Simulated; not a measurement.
One change: `CC(Cl)I` becomes `C=CC(C)Cl`.

PBE0-D4/def2-TZVP geometries, multiplicity 1. Each molecule was computed in one conformer, which needn't be the lowest.

Elements past krypton have def2 core potentials.

```json
{"property": "ideal-gas entropy at 298 K and 1 bar (rigid rotor, harmonic PBE0-D4/def2-TZVP) / J/(mol·K)", "`CC(Cl)I`": "323"}
{"property": "LUMO energy (PBE0/def2-TZVPP) / eV", "`CC(Cl)I`": "-1.34"}
{"property": "HOMO–LUMO gap (PBE0/def2-TZVPP) / eV", "`CC(Cl)I`": "6.16"}
{"property": "HOMO energy (PBE0/def2-TZVPP) / eV", "`CC(Cl)I`": "-7.50"}
{"property": "HOMO energy (PBE/def2-TZVPP) / eV", "`CC(Cl)I`": "-6.33"}
{"property": "LUMO energy (PBE/def2-TZVPP) / eV", "`CC(Cl)I`": "-2.24"}
```

Q: Give the same properties after the change, and the shifts. (Best estimate.)

A: the program gave:
```csv
property,`C=CC(C)Cl`,shift
"ideal-gas entropy at 298 K and 1 bar (rigid rotor, harmonic PBE0-D4/def2-TZVP) / J/(mol·K)",325,2
LUMO energy (PBE0/def2-TZVPP) / eV,-0.34,1.00
HOMO–LUMO gap (PBE0/def2-TZVPP) / eV,7.47,1.31
HOMO energy (PBE0/def2-TZVPP) / eV,-7.81,-0.31
HOMO energy (PBE/def2-TZVPP) / eV,-6.63,-0.30
LUMO energy (PBE/def2-TZVPP) / eV,-1.38,0.86
```

With PBE0 the HOMO falls by 0.31 eV and the LUMO rises by 1.00 eV, so the gap widens by about 1.31 eV. PBE moves the HOMO by -0.30 eV and ωB97M-V by -0.38 eV. The zero-point energy changes by 113.4 kJ/mol with +12 modes.

Spin–orbit coupling is left out; it splits and shifts lone-pair levels of the heavy atoms by tenths of an eV.

Positive LUMOs are unbound, so they and the gaps depend on the basis.

Wall-clock times of runs on species here (8 to 12 atoms): PBE0-D4/def2-TZVPP single point (2 runs), 2.4 to 3.2 s each; B97M-V/def2-TZVPP single point (2 runs), 7.5 to 10 s each; wB97M-V/def2-TZVPP single point (2 runs), 9.5 to 11 s each; PBE0-D4/def2-TZVP relaxation (2 runs), 19 to 30 s each; PBE0-D4/def2-TZVP vibrational analysis (2 runs), 94 s to 2.8 min each. They ran on 4 threads of Arm Neoverse V1 (where recorded). Some hosts were shared, so the times are rough. The program was a development build.
